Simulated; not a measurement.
`[SiH3]C1N[SiH2]1`. Total charge 0; spin multiplicity 1.

```tsv
atom	x (Å)	y (Å)	z (Å)
Si1	0.547	-1.431	0.423
C2	0.350	0.086	-0.632
N3	0.539	1.456	-0.021
Si4	-1.118	1.161	-0.411
H5	0.068	-2.637	-0.303
H6	1.969	-1.647	0.814
H7	-0.242	-1.253	1.675
H8	0.795	0.020	-1.625
H9	0.873	1.452	0.933
H10	-1.689	1.983	-1.498
H11	-2.092	0.810	0.646
```

List the harmonic frequencies (cm⁻¹, unscaled) at PBE0-D4/def2-TZVP. (Best estimate.)

The calculation gave: 132, 166, 217, 473, 555, 561, 617, 659, 688, 731, 770, 840, 917, 922, 941, 957, 982, 1074, 1145, 1259, 2203, 2208, 2225, 2254, 2275, 3108, 3579.

Is this a minimum?

Yes, all 27 modes are real.

Give the ideal-gas thermochemistry at 298.15 K and 1 bar (rigid rotor, harmonic oscillator; point group C1, symmetry number 1).

Zero-point energy 194.1 kJ/mol; H(298) − E = 212.9 kJ/mol; entropy 322.6 J/(mol·K), of which translation 164.9, rotation 108.8, vibration 48.9; G(298) − E = 116.8 kJ/mol.

And at 400, 500, 600, 800 and 1000 K?


```csv
T (K),H − E (kJ/mol),S (J/mol/K),G − E (kJ/mol)
400,225.0,357.1,82.1
500,239.0,388.5,44.8
600,254.9,417.3,4.5
800,290.6,468.5,-84.2
1000,330.1,512.5,-182.4
```

Wall times of runs on this molecule (11 atoms): PBE0-D4/def2-TZVP relaxation, 33 s; PBE0-D4/def2-TZVP vibrational analysis, 2.8 min. They ran on 2 threads of AMD EPYC 7B13. The hosts were shared, so the times are rough. The program was a development build.
